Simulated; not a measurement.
Effect of the nuclear size on neutral actinium, [Rn] 6d1 7s2. Calculated with a radial shooting solver on a logarithmic mesh with Libxc functionals: Dirac Kohn-Sham, PBE, spin-unpolarised, spherical densities, finite nucleus; open shells fill j = l - 1/2 first; Fermi nuclear charge, rms radius 5.6697 fm. The rms radius is varied about that value; shifts are against it.

| rms radius (fm) | total energy shift (eV) | density at nucleus (e/bohr^3) | 1s1/2 shift (meV) | 2s1/2 shift (meV) | 6s1/2 shift (meV) | 6p1/2 shift (meV) | 7s1/2 shift (meV) | 6d3/2 shift (meV) | 7p1/2 (empty) shift (meV) |
|---|---|---|---|---|---|---|---|---|---|
| 4.7172 | -83.0 | 5.336e+06 | -32400 | -5300 | -13.1 | 1.55 | -0.972 | 1.24 | 0.547 |
| 5.2615 | -36.5 | 5.04e+06 | -14300 | -2330 | -5.76 | 0.681 | -0.427 | 0.545 | 0.240 |
| 5.6697 | 0 | 4.846e+06 | 0.000 | 0.000 | 0.000 | 0.000 | 0.000 | 0.000 | 0.000 |
| 6.0326 | 33.5 | 4.691e+06 | 13100 | 2140 | 5.29 | -0.624 | 0.392 | -0.501 | -0.221 |
| 6.7923 | 107 | 4.407e+06 | 41700 | 6810 | 16.9 | -1.99 | 1.25 | -1.60 | -0.702 |

Slopes of the eigenvalues against <r^2> in GHz/fm^2, as finite differences over the two radii next to the reference (eigenvalue slopes, not the field-shift constants of lines): 1s1/2 760000, 2s1/2 124000, 6s1/2 307, 6p1/2 -36.2, 7s1/2 22.8, 6d3/2 -29.0, 7p1/2 (empty) -12.8.

Timing: 5 timed runs behind this took 0.17 to 0.18 s of wall time each (median 0.18 s), on one thread (processor not recorded).
